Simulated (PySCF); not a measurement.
Level dependence for [PdCl6]2- ([Cl][Pd-2]([Cl])([Cl])([Cl])([Cl])[Cl], [Cl6Pd]2-)

Geometry:
```json
{"atom": "Pd1", "x (Å)": "0.000", "y (Å)": "-0.001", "z (Å)": "0.000"}
{"atom": "Cl2", "x (Å)": "-0.019", "y (Å)": "-0.011", "z (Å)": "2.324"}
{"atom": "Cl3", "x (Å)": "0.020", "y (Å)": "0.010", "z (Å)": "-2.325"}
{"atom": "Cl4", "x (Å)": "2.324", "y (Å)": "0.004", "z (Å)": "0.020"}
{"atom": "Cl5", "x (Å)": "-2.326", "y (Å)": "0.004", "z (Å)": "-0.022"}
{"atom": "Cl6", "x (Å)": "-0.008", "y (Å)": "2.322", "z (Å)": "0.011"}
{"atom": "Cl7", "x (Å)": "0.009", "y (Å)": "-2.328", "z (Å)": "-0.008"}
```

Total charge -2.

Two-component X2C with spin–orbit coupling, PySCF, GFN2-xTB geometry. At PBE/x2c-SVPall-2c (x2c-SVPall-2c with free s on Pd), spin–orbit X2C, in dichloromethane: σ(Pd, atom 1), ppm = -560.

How do these values move with PBE/x2c-SVPall-2c (x2c-SVPall-2c with free s on Pd), spin–orbit X2C, in water; PBE/x2c-SVPall-2c (x2c-SVPall-2c with free s on Pd), spin–orbit X2C?

## Answers


```csv
level,"σ(Pd, atom 1), ppm",basis functions
"PBE/x2c-SVPall-2c (x2c-SVPall-2c with free s on Pd), spin–orbit X2C, in water",-539,205
"PBE/x2c-SVPall-2c (x2c-SVPall-2c with free s on Pd), spin–orbit X2C",-656,205
```

σ(Pd, atom 1), ppm: from -656 (PBE/x2c-SVPall-2c (x2c-SVPall-2c with free s on Pd), spin–orbit X2C) to -539 (PBE/x2c-SVPall-2c (x2c-SVPall-2c with free s on Pd), spin–orbit X2C, in water).

Time and hardware: 3 timed runs behind this (inputs of 7 atoms) took 3.5 to 4.2 min of wall time each, on one thread of Intel Xeon Platinum 8259CL. The hosts were shared, so the times are rough.
